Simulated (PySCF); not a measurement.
SiGePH6ClO

SiGePH6ClO is a small molecule, neutral, singlet. The structure, one conformer, was relaxed in the gas phase by PBE0-D3(BJ)/def2-SVP. No frequency run checks that it is a minimum.

SMILES: [SiH3][O][GeH]([PH2])[Cl]

```csv
atom,x (Å),y (Å),z (Å)
Ge1,1.087,0.020,0.357
O2,0.059,-0.430,-1.003
Si3,-1.307,0.241,-1.688
Cl4,1.192,2.185,0.395
P5,0.039,-0.602,2.319
H6,2.488,-0.520,0.044
H7,-0.948,1.370,-2.595
H8,-1.982,-0.832,-2.472
H9,-2.235,0.741,-0.627
H10,0.459,-1.963,2.184
H11,1.182,-0.239,3.097
```

Shieldings: GIAO PBE0/pcSseg-1. Shifts are against computed references at the same level: H TMS (σ 31.27 ppm), Si TMS (σ 352.0 ppm). Core levels by delta-SCF with SCAN, pcX-2 on the ionised atom and pcseg-1 elsewhere, spin-free X2C (2p3/2 is the spin-free 2p value less a third of a first-order spin-orbit splitting); from the vacuum level, for chosen atoms.

Give the shieldings and core levels atom by atom.


```
   atoms               bonded to  σ (ppm)  δ (ppm)  core level (eV)
     Ge1  1 Cl + 1 O + 1 P + 1 H   1231.3        -                -
      O2             1 Ge + 1 Si    282.2        -        1s 537.60
     Si3               1 O + 3 H    386.3    -34.3     2p3/2 107.43
     Cl4                    1 Ge    871.1        -     2p3/2 205.54
      P5              1 Ge + 2 H    565.3        -     2p3/2 136.88
      H6                    1 Ge    24.58     6.68                -
H7 H8 H9                    1 Si    26.25     5.01                -
     H10                     1 P    29.19     2.08                -
     H11                     1 P    29.32     1.94                -
```

Values are those of this one static structure, with the three H of a rotating XH3 group averaged; atoms that internal rotation interchanges would show their mean in an NMR spectrum.

By CAM-B3LYP/def2-SVPD (TDDFT singlets, Tamm-Dancoff triplets, ionisation by delta-SCF), where does absorption start, and what does vertical ionisation take?

The lowest singlet lies at 6.42 eV (f 0.089), the strongest of the first 6 at 6.71 eV (f 0.127), the lowest triplet at 5.26 eV; vertical ionisation takes 10.02 eV.

Shieldings and excitations lack spin-orbit coupling, which matters at and next to atoms heavier than Zn.

The 3 runs behind this took 2.4 min in all, one thread each of Intel Xeon 6975P-C on a shared host, launched as `OMP_NUM_THREADS=1 python cluster_run.py task.json out`.
